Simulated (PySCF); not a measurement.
**Orbital energies and ionisation energy**

Compound: C2H10B4Si.
Z-matrix (Å and degrees, PBE0-D3(BJ)/def2-SVP geometry), rows numbered from 1:
```
C 
B   1  1.5301
B   1  2.4946  2   83.03
B   3  1.7810  1   72.58  2     0.62
B   1  1.7349  2   65.74  4    43.58
C   1  1.4193  2  116.38  5   -44.10
H   1  1.0939  2  122.04  5   117.76
Si  2  2.0078  1  127.84  5  -121.57
H   8  1.4983  2  111.39  1  -142.98
H   8  1.4975  2  112.28  1    96.61
H   8  1.4986  2  110.67  1   -23.33
H   3  1.1986  4  126.07  5  -119.81
H   4  1.1972  2  128.22  5  -121.82
H   5  1.1962  1  127.64  2   112.86
H   6  1.0941  1  119.17  5   117.97
H   2  1.3246  1  113.31  5    93.89
H   3  1.3283  4   48.69  5   156.17
```

Level: wB97X-D/def2-SVPD (PySCF). Frontier orbitals with their largest atomic shares (Löwdin; up to four atoms above 4 %):

| orbital | ε (eV) | main atoms |
| --- | --- | --- |
| HOMO−3 | -11.37 | Si8 25 %, H10 17 %, H11 12 %, C1 9 % |
| HOMO−2 | -11.28 | Si8 33 %, H9 22 %, H11 18 %, B2 5 % |
| HOMO−1 | -10.40 | Si8 33 %, B2 29 %, H10 6 %, C1 6 % |
| HOMO | -9.54 | ? |
| LUMO | 1.03 | C1 23 %, C6 19 %, B2 12 %, B4 9 % |
| LUMO+1 | 1.34 | B3 16 %, B2 16 %, B4 15 %, Si8 12 % |
| LUMO+2 | 1.86 | B4 24 %, B2 20 %, B3 14 %, Si8 11 % |

**Question.** What vertical ionisation energy does ΔSCF give, and how far is −ε(HOMO) from it?

**Answer.** ΔSCF: 9.59 eV (925 kJ/mol; threshold wavelength 129 nm); ⟨S²⟩ of the doublet left behind is 0.757, against 0.75 for a pure doublet. −ε(HOMO) is 9.54 eV, 0.05 eV below it. For the exact functional −ε(HOMO) would equal the first vertical ionisation energy; wB97X-D (range-separated hybrid) comes within 0.05 eV of that here.

**Question.** On which atoms does the HOMO lie?

**Answer.** B2 (boron bonded to 2 B, C, Si and H) 17 %, B3 (boron bonded to 2 B, C and 2 H) 17 %, B5 (boron bonded to 3 B, 2 C and H) 14 %, C1 (carbon bonded to 2 B, C and H) 14 %, so no atom holds as much as 40 %. The HOMO−1 lies 0.86 eV lower.

**Question.** How many of the 10 lowest singlet excitations (vertical TDDFT, same level) lie below the ionisation energy?

**Answer.** All 10; they run from 6.09 to 8.14 eV.

**Question.** What total energies stand behind the ΔSCF value?

**Answer.** E(N) = -470.85069 Eh and E(N − 1) = -470.49843 Eh at the same geometry, 0.35226 Eh apart.

**Question.** What kinetic energy would electrons from this vertical process carry with Lyman-α light (10.199 eV)?

**Answer.** 10.20 − 9.59 = 0.61 eV.

**Question.** With α = 102.6 au, estimate the like-pair dispersion coefficient by London's formula C6 = (3/4)α²I.

**Answer.** I = 0.3523 Eh, so C6 ≈ 2780 au, a rough estimate.

One conformer (not necessarily the lowest) at the PBE0-D3(BJ)/def2-SVP geometry, without solvent, vibrations or thermal averaging.

These values come from a run that also computed excited states and ΔSCF ions. The run took 2.3 min (grids of density and orbitals included) on one thread, Arm Neoverse V1 (aarch64), shared host, and the process peaked at 1.2 GiB of memory.

Note: wB97X-D ran without an empirical dispersion term, which enters the total energy and its gradient alone.
